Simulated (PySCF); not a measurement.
Ligands exchanged one at a time, In SiH3-N(CH3)2. Isolated molecules, 0 K electronic values unless said otherwise. One relaxed conformer stands for each flexible species; it need not be the lowest. Strings in code marks are SMILES.

These are PBE-D3(BJ)/def2-TZVP // B3LYP-D3(BJ)/def2-SVP (PySCF) values and carry that method's errors. Excitations are Tamm–Dancoff values on a coarser integration grid. The basis has no diffuse functions, so Rydberg states are missing or too high.

```tsv
species	brightest of the four lowest singlets (TDA) (eV)	S1 oscillator strength
0 of 3 SiH3 replaced by N(CH3)2 (`[In]([SiH3])([SiH3])[SiH3]`)	5.12	0.000
1 of 3 SiH3 replaced by N(CH3)2 (`C[N](C)[In]([SiH3])[SiH3]` (C–N–In–Si torsion 1°))	3.38	___
2 of 3 SiH3 replaced by N(CH3)2 (`C[N](C)[In]([SiH3])[N](C)C` (C–N–In–Si torsion 13°, Si–In–N–C torsion -166°))	___	0.002
3 of 3 SiH3 replaced by N(CH3)2 (`C[N](C)[In]([N](C)C)[N](C)C`)	3.87	0.028
```

Task: What belongs in the gaps?

Result: 
- 1 of 3 SiH3 replaced by N(CH3)2 (`C[N](C)[In]([SiH3])[SiH3]` (C–N–In–Si torsion 1°)), S1 oscillator strength: 0.162
- 2 of 3 SiH3 replaced by N(CH3)2 (`C[N](C)[In]([SiH3])[N](C)C` (C–N–In–Si torsion 13°, Si–In–N–C torsion -166°)), brightest of the four lowest singlets (TDA) (eV): 3.24
